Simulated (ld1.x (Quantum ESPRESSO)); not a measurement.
## Scattering properties, ultrasoft potential for Fr

ld1.x (Quantum ESPRESSO) 7.5 input, shortened:

```
&input
   title='Fr', zed=87., rel=1, dft='PBE', iswitch=3,
   config='[Rn] 6d-2 7s1 7p0'
 /
 &inputp
   pseudotype=3, tm=.true., lloc=-1, rcloc=2.45,
   nlcc=.true., rcore=2.75
 /
6
6S  1  0   2.00   0.00  3.30  3.55  0.0
7S  2  0   1.00   0.00  3.30  3.55  0.0
6P  2  1   6.00   0.00  2.95  3.55  0.0
7P  3  1   0.00   0.00  2.95  3.55  0.0
6D  3  2  -2.00   0.45  2.40  3.10  0.0
6D  3  2  -2.00   1.30  2.40  3.10  0.0
 &test
   configts(1)='6s2 6p6 7s1 7p0'
 /
```

The phase is arctan(r·u′/u) with u = r·R(r), unwrapped; energies in Ry, scanned from -4 to 5 Ry. A pole is an energy at which the radial function vanishes at the test radius. The pseudo phase is shifted by a multiple of π to meet the all-electron one at the reference energy, and phase errors are pseudo minus all-electron; the curves can meet again beyond the range given. Levels narrower than the energy grid can be missing from the lists of poles.

```json
{"channel": "s", "radius (bohr)": "3.87", "reference energy (Ry)": "-0.16", "poles, all-electron": "-2.06, 1.45", "poles, pseudo": "-2.12, 1.25", "unbroken range about the reference energy with phases within 0.05 rad": "not even at the reference energy", "phase error 1 Ry above the reference energy (rad)": "+0.121"}
{"channel": "p", "radius (bohr)": "3.87", "reference energy (Ry)": "-0.04", "poles, all-electron": "-0.77, 2.54", "poles, pseudo": "-0.82, -0.22", "unbroken range about the reference energy with phases within 0.05 rad": "not even at the reference energy", "phase error 1 Ry above the reference energy (rad)": "+1.748"}
{"channel": "d", "radius (bohr)": "3.87", "reference energy (Ry)": "0.45", "poles, all-electron": "0.77, 4.33", "poles, pseudo": "0.71, 4.23", "unbroken range about the reference energy with phases within 0.05 rad": "0.4 to 1.9", "phase error 1 Ry above the reference energy (rad)": "-0.019"}
```

The ghost test of this file was not conclusive. Its overlap operator is not positive definite in a basis up to 400 Ry (lowest eigenvalue s -0.13, p -0.10), so the file is unfit for use: the generalised eigenproblem breaks down once the basis is large enough, and its test numbers describe a broken file. The potential misses its own reference levels by up to 0.8 eV.

Phases in the d channel:

```json
{"E (Ry)": "-4.00", "all-electron": "1.440", "pseudo": "1.440"}
{"E (Ry)": "-3.52", "all-electron": "1.431", "pseudo": "1.430"}
{"E (Ry)": "-3.04", "all-electron": "1.420", "pseudo": "1.419"}
{"E (Ry)": "-2.56", "all-electron": "1.406", "pseudo": "1.405"}
{"E (Ry)": "-2.08", "all-electron": "1.387", "pseudo": "1.385"}
{"E (Ry)": "-1.60", "all-electron": "1.359", "pseudo": "1.356"}
{"E (Ry)": "-1.12", "all-electron": "1.312", "pseudo": "1.306"}
{"E (Ry)": "-0.64", "all-electron": "1.210", "pseudo": "1.194"}
{"E (Ry)": "-0.16", "all-electron": "0.758", "pseudo": "0.626"}
{"E (Ry)": "0.32", "all-electron": "-1.252", "pseudo": "-1.320"}
{"E (Ry)": "0.80", "all-electron": "-1.583", "pseudo": "-1.601"}
{"E (Ry)": "1.28", "all-electron": "-1.721", "pseudo": "-1.737"}
{"E (Ry)": "1.76", "all-electron": "-1.914", "pseudo": "-1.949"}
{"E (Ry)": "2.24", "all-electron": "-2.864", "pseudo": "-3.083"}
{"E (Ry)": "2.72", "all-electron": "-4.324", "pseudo": "-4.359"}
{"E (Ry)": "3.20", "all-electron": "-4.559", "pseudo": "-4.569"}
{"E (Ry)": "3.68", "all-electron": "-4.646", "pseudo": "-4.653"}
{"E (Ry)": "4.16", "all-electron": "-4.697", "pseudo": "-4.706"}
{"E (Ry)": "4.64", "all-electron": "-4.738", "pseudo": "-4.752"}
```

Timing: the run behind this took 4.1 s of wall time on one thread (processor not recorded).
